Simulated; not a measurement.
The same ligand exchange along the group B, Al, Ga, In.

Calculated with an electronic-structure code (gas phase, PBE0-D4/def2-TZVP geometries, no zero-point term in ΔE). CCSD(T)/CBS adds triple-zeta CCSD(T) − MP2 to the extrapolated MP2 energy (def2 sets, frozen cores). This one scheme is used for every species. Functionals use def2-TZVPP. Elements past krypton have def2 core potentials. For Ga, In outer-core shells are correlated without core-valence functions, which leaves a few kJ/mol of doubt a bond. Scalar relativity is left out up to krypton. One conformer a species, not always the lowest.

| reaction | CCSD(T)/CBS(def2) (kJ/mol) |
| --- | --- |
| `[SiH3]OB(Cl)Cl` + CH₃OH → `COB(Cl)Cl` + silanol | -3 |
| `[SiH3][O][Al]([Cl])[Cl]` + CH₃OH → `C[O][Al]([Cl])[Cl]` + silanol | ? |
| `[SiH3][O][Ga]([Cl])[Cl]` + CH₃OH → `C[O][Ga]([Cl])[Cl]` + silanol | 15 |
| `[SiH3][O][In]([Cl])[Cl]` + CH₃OH → `C[O][In]([Cl])[Cl]` + silanol | 20 |

Problem. Fill in the missing values. (Best estimate.)

Solution. Computed: `[SiH3][O][Al]([Cl])[Cl]` + CH₃OH → `C[O][Al]([Cl])[Cl]` + silanol: +25.4 kJ/mol.

Largest T1 diagnostic: 0.015, for `C[O][In]([Cl])[Cl]`.

Wall-clock times of runs on species here: PBE0-D4/def2-TZVP vibrational analysis (10 runs), 22 s to 2.7 min each. They ran on 2 to 4 threads of various AMD EPYC, Arm Neoverse and Intel Xeon processors (where recorded), plus one NVIDIA H100 GPU for one of the runs. Some shared hosts and GPUs; development build.
